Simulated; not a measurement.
Reactions of `C[CH2][AlH][OH]`.

Program: an electronic-structure code. Geometries: PBE0-D4/def2-TZVP. ΔE: electronic, gas phase. CCSD(T)/CBS adds triple-zeta CCSD(T) − MP2 to the extrapolated MP2 energy (def2 sets, frozen cores). This one scheme is used for every species. Each species was taken in one conformer, which may not be the lowest.

(1) Order these by ΔE at CCSD(T)/CBS, lowest first. (Estimate.)
A. `C[CH2][AlH][OH]` + `O=CC=O` → `O=[CH][AlH][OH]` + `CCC=O`
B. `C[CH2][AlH][OH]` + H–F → `[OH][AlH][CH2]F` + CH₄
C. `C[CH2][AlH][OH]` + `FC#C[SiH3]` → `[OH][AlH][SiH3]` + `CCC#CF`
D. `C[CH2][AlH][OH]` + `C=N/C(O)=N\C` → `C=[N][AlH][CH2]C` + `CN=C(O)O`
E. `C[CH2][AlH][OH]` + `NCS[SiH3]` → `C[CH2][Al]([NH2])[OH]` + `CS[SiH3]`
F. `C[CH2][AlH][OH]` + `FCO[SiH2]F` → `[OH][AlH][CH2]O[SiH2]F` + `CCF`

Largest T1 diagnostic: 0.016, for `O=CC=O`.

Results:

(1) E (-41.6 kcal/mol), A (+2.0 kcal/mol), F (+8.0 kcal/mol), C (+11.3 kcal/mol), B (+13.7 kcal/mol), D (+18.4 kcal/mol).

Wall-clock times of runs on species here: PBE0-D4/def2-TZVP vibrational analysis (17 runs), 1.2 s to 3.2 min each. They ran on 2 to 4 threads of various Arm Neoverse and Intel Xeon processors (where recorded). Some shared hosts; development build.
